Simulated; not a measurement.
Reactions of CH₇GeInO, SMILES `[GeH3][O][CH2][InH2]`.

Program: an electronic-structure code. Geometries: PBE0-D4/def2-TZVP. ΔE: electronic, gas phase. CCSD(T)/CBS is the MP2 limit (def2-TZVPP, def2-QZVPP) plus CCSD(T) − MP2 in def2-TZVPP, frozen cores. This one scheme is used for every species, atoms too. For atomizations the MP2-based limit and the directly extrapolated one differ by several kJ/mol either way, and by 10 to 25 for some Ge, Se and Sn compounds, so smaller differences from it don't rank the levels. Functionals use def2-TZVPP. No spin–orbit coupling; open shells (•) take unrestricted orbitals. Spin–orbit coupling would lower the free atoms: a little for C, O; clearly for Ge; strongly for In. Elements past krypton have def2 core potentials. Bonds to Ge, I, In are less sure, by a few kJ/mol each and by 10 to 20 or more in all where they break to atoms, as the def2 sets lack core-valence functions. Scalar relativity is left out up to krypton. Each species was taken in one conformer, which may not be the lowest. Close contacts that the SMILES don't draw, and that count in the energies: In···O 2.42 Å in `O[Si](O)(O)[O][InH2]`.

```
                                                                       reaction  MP2/CBS(def2) (kJ/mol)  ωB97M-V (kJ/mol)  PBE0-D4 (kJ/mol)  B2PLYP (kJ/mol)  CCSD(T)/CBS(def2) (kJ/mol)
                   `[GeH3][O][CH2][InH2]` + NH₃ → `N[CH2][InH2]` + `[OH][GeH3]`                     -13               -11               -12              -11                         -11
`[GeH3][O][CH2][InH2]` + `O[Si](O)(O)O` → `O[Si](O)(O)[O][InH2]` + `C[O][GeH3]`                    -124              -116              -108             -115                        -123
                        `[GeH3][O][CH2][InH2]` + NH₃ → `NC[O][GeH3]` + `[InH3]`                      19                 2                 1                5                          13
                     `[GeH3][O][CH2][InH2]` + H₂ → `[CH3][InH2]` + `[OH][GeH3]`                    -132              -130              -130             -133                        -130
                       `[GeH3][O][CH2][InH2]` + HI → `[InH2][I]` + `C[O][GeH3]`                    -203              -191              -195             -196                        -196
                          `[GeH3][O][CH2][InH2]` + H₂ → `[InH3]` + `C[O][GeH3]`                     -39               -56               -56              -57                         -47
                        `[GeH3][O][CH2][InH2]` + H–F → `FC[O][GeH3]` + `[InH3]`                      29                -5                 1               -1                          16
                 `[GeH3][O][CH2][InH2]` + CH₃NH₂ → `C[NH][InH2]` + `C[O][GeH3]`                     -61               -53               -52              -59                         -59
              `[GeH3][O][CH2][InH2]` + `N=C=O` → `O=C=[N][InH2]` + `C[O][GeH3]`                    -120              -113              -110             -119                        -118
                            `[GeH3][O][CH2][InH2]` → C• + Ge• + 7 H• + In• + O•                    3163              3152              3118             3100                        3170
```

Largest T1 diagnostic: 0.018, for `N=C=O`.

Wall-clock times of runs on species here (2 to 11 atoms): PBE0-D4/def2-TZVPP single point (19 runs), 0.05 to 5 s each on 2 to 4 threads; B97M-V/def2-TZVPP single point (18 runs), 0.15 to 13 s each on 2 to 4 threads; CCSD(T)/def2-TZVPP single point (19 runs), 0.1 s to 9.3 min each on 2 to 4 threads, plus one NVIDIA H100 GPU for 2 of the runs; MP2/def2-QZVPP single point (9 runs), 3.8 to 31 s each on 2 to 4 threads; CCSD(T)/def2-QZVPP single point (10 runs), 0.15 to 34 s each on 2 to 4 threads, plus one NVIDIA H100 GPU for 3 of the runs; PBE0-D4/def2-TZVP vibrational analysis (18 runs), 0.15 s to 4.1 min each on 2 to 4 threads. They ran on various AMD EPYC, Arm Neoverse and Intel Xeon processors (where recorded). Some hosts and some GPUs were shared, and the program was a development build.
